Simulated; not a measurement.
Initial-state core-level shifts of neutral dubnium when its valence configuration changes from [Rn] 5f14 6d3 7s2. All-electron calculation, Dirac Kohn-Sham, BLYP, spin-unpolarised, spherical densities, point nucleus; open shells fill j = l - 1/2 first. Program: a radial shooting solver on a logarithmic mesh with Libxc functionals. Shifts are changes of the shell-averaged eigenvalues in eV (positive: less bound).

[
 {"valence": "5f14 6d1 7s2 7p2", "2s": "-5.349", "3s": "-5.302", "3p": "-5.301", "4s": "-5.294"},
 {"valence": "5f14 6d3 7s1.5 7p0.5", "2s": "-0.607", "3s": "-0.608", "3p": "-0.608", "4s": "-0.610"},
 {"valence": "5f13.5 6d1 7s2 7p2.5", "2s": "-10.664", "3s": "-10.862", "3p": "-10.860", "4s": "-10.813"},
 {"valence": "5f13 6d4 7s2", "2s": "-6.320", "3s": "-6.865", "3p": "-6.865", "4s": "-6.794"},
 {"valence": "5f14 6d2 7s2 7p1", "2s": "-2.563", "3s": "-2.545", "3p": "-2.544", "4s": "-2.542"},
 {"valence": "5f14 6d3.5 7s1.5", "2s": "+0.555", "3s": "+0.548", "3p": "+0.548", "4s": "+0.546"},
 {"valence": "5f14 6d3 7s1 7p1", "2s": "-1.188", "3s": "-1.189", "3p": "-1.189", "4s": "-1.193"},
 {"valence": "5f13 6d1 7s2 7p3", "2s": "-16.100", "3s": "-16.554", "3p": "-16.552", "4s": "-16.456"},
 {"valence": "5f13 7s2 7p4", "2s": "-20.268", "3s": "-20.664", "3p": "-20.660", "4s": "-20.544"}
]

Timing: 10 timed runs behind this took 0.29 to 0.33 s of wall time each (median 0.33 s), on one thread (processor not recorded).
